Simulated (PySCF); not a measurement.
Zero-point energy (kcal/mol) of eight silicon and germanium compounds: PBE-D3(BJ) beside B3LYP-D3(BJ), computed with PySCF for isolated molecules in the bases named; differences from unrounded values. The eight are the first of their class met in an unordered collection, after screening for sound electronic states; none was chosen by its value. Each level has its own optimised geometry.

| molecule | basis | B3LYP-D3(BJ) | PBE-D3(BJ) | difference |
|---|---|---|---|---|
| CH₄F₂OSSi, SMILES CS[Si](O)(F)F | def2-SVP | 37.54 | 36.55 | -0.99 |
| C2H6N2OSi, SMILES N[Si@@H]1COC=N1 | def2-SVP | 55.48 | 53.93 | -1.56 |
| 1,3-disilylpropan-2-ylsilane (C3H14Si3), SMILES [SiH3]CC([SiH3])C[SiH3] | def2-SVP | 92.80 | 89.98 | -2.83 |
| C2H12N2Si2, SMILES C[Si@H](CN)N[SiH3] | def2-SVP | 88.83 | 86.35 | -2.48 |
| CH4F2GeO, SMILES [F][GeH]([F])[O]C | def2-SVP | 34.38 | 33.34 | -1.04 |
| ClH6NOSi2, SMILES O([SiH2]Cl)[SiH2]N | def2-SVP | 42.55 | 41.32 | -1.22 |
| C3H6N2Si, SMILES C1[SiH2]N=CC=N1 | def2-SVP | 54.61 | 52.85 | -1.76 |
| CH7ClN2Si, SMILES N[Si@H](CN)Cl | def2-SVP | 57.47 | 56.03 | -1.44 |

PBE-D3(BJ) lies below B3LYP-D3(BJ) in 8 and above it in 0 of the eight; the mean signed difference is -1.67 and the largest -2.83 kcal/mol.
